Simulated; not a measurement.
`C[SiH2]C=C(F)F`. The species carries charge 0 and has multiplicity 1. Geometry: relaxed with PBE0-D4/def2-TZVP. It is one conformer, not always the lowest.

```xyz
12

C    -0.920    0.580   -1.412
Si   -0.965    0.061    0.382
C     0.577   -0.855    0.881
C     1.786   -0.334    0.816
F     2.908   -0.930    1.151
F     2.059    0.886    0.399
H    -1.836    1.112   -1.681
H    -0.824   -0.289   -2.066
H    -0.074    1.244   -1.599
H    -1.141    1.259    1.248
H    -2.104   -0.863    0.631
H     0.533   -1.873    1.251
```

(1) What is the dipole moment at ωB97M-V/def2-TZVPP? (An estimate is asked.)

(2) And with PBE, r2SCAN, B3LYP? (Estimate.)

(3) Give the Mulliken charges with ωB97M-V, r2SCAN, B3LYP in def2-TZVPP. (Best estimate.)

Results:

(1) The calculation gave: 0.91 D, with components (-0.59, -0.41, -0.57) D in this frame, pointing from negative to positive charge.

(2) Computed: PBE 0.82 D, r2SCAN 0.86 D, B3LYP 0.95 D.

(3) The calculation gave: 
```
atom  ωB97M-V  r2SCAN  B3LYP
  C1    -0.44   -0.29  -0.38
 Si2     0.30    0.38   0.37
  C3    -0.33   -0.33  -0.32
  C4     0.38    0.41   0.40
  F5    -0.16   -0.16  -0.16
  F6    -0.16   -0.17  -0.17
  H7     0.12    0.08   0.10
  H8     0.12    0.08   0.10
  H9     0.12    0.08   0.11
 H10    -0.03   -0.08  -0.08
 H11    -0.04   -0.09  -0.08
 H12     0.11    0.10   0.11
```

B3LYP here is the variant with VWN-RPA as its local correlation; programs differ in this.

Wall times of runs on this molecule (12 atoms): PBE0-D4/def2-TZVPP single point, 6 s; wB97M-V/def2-TZVPP single point, 22 s; PBE0-D4/def2-TZVP relaxation, 45 s. They ran on 4 threads of Arm Neoverse N1. The hosts were shared with other jobs. The program was a development build.
